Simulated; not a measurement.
Values are calculated unless marked as measured or tabulated.
As2+, configuration [Ar] 3d10 4s2 4p1. Code: a radial shooting solver on a logarithmic mesh with Libxc functionals. Model: scalar-relativistic Kohn-Sham, revPBE, spin-polarised, spherical densities, finite nucleus; open shells are filled with parallel spins first; Fermi nuclear charge, rms radius 4.0968 fm.

Unscreened Slater integrals over Kohn-Sham orbitals (hartree). They are taken over the spin-up orbitals.

integral      value
F0(4p,4p)   0.42156
F2(4p,4p)   0.22340
F0(4p,4s)   0.45419
G1(4p,4s)   0.30254
F0(4p,3d)   0.54477
F2(4p,3d)   0.11352
G1(4p,3d)  0.041220
G3(4p,3d)  0.036596
F0(4p,3p)   0.54880
F2(4p,3p)   0.10257
G0(4p,3p)  0.025333
G2(4p,3p)  0.029127
F0(4s,4s)   0.49755
F0(4s,3d)   0.63096
G2(4s,3d)  0.059785
F0(4s,3p)   0.63693
G1(4s,3p)  0.041294
F0(3d,3d)    1.3649
F2(3d,3d)   0.64230
F4(3d,3d)   0.40178
F0(3d,3p)    1.4072
F2(3d,3p)   0.67056
G1(3d,3p)   0.81868
G3(3d,3p)   0.50286
F0(3p,3p)    1.4642
F2(3p,3p)   0.73275

Derived for the open shells (J is the average intra-shell exchange parameter used in DFT+U). 4p: J = F2/5 = 0.04468 hartree.

The calculation behind this took 0.17 s (wall time) on one thread (processor not recorded).
